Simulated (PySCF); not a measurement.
**Finite-field polarisability of Kr⁺ (krypton, charge +1)**

[Ar] 3d10 4s2 4p5, 2P determinant. All numbers are calculated (PySCF 2.14, scalar relativity through the core potential, in aug-cc-pVTZ-PP with ECP10MDF). Frozen: 3s2 3p6 3d10. Energy changes in a uniform field (μhartree):

```csv
axis,F (au),HF,MP2,CCSD,CCSD(T)
x,0.0044,-99.181,-99.935,-99.748,-99.901
x,0.0088,-396.761,-399.782,-399.031,-399.646
y,0.0043,-99.343,-100.658,-100.529,-100.777
y,0.0086,-397.443,-402.710,-402.192,-403.187
```

By symmetry the remaining axis equals y.

Task: Derive α along x at CCSD(T) from the two fields.

Result: With ΔE = −αF²/2 − γF⁴/24, α = −(16 ΔE(F) − ΔE(2F))/(6F²) = 10.32 bohr³.

Task: And the mean polarisability at each level?

Result: The components xx, yy, zz at CCSD(T) are 10.32, 10.90, 10.90, the third axis being equal by symmetry to one of the two computed. Means: HF 10.58, MP2 10.70, CCSD 10.68, CCSD(T) 10.71 bohr³.
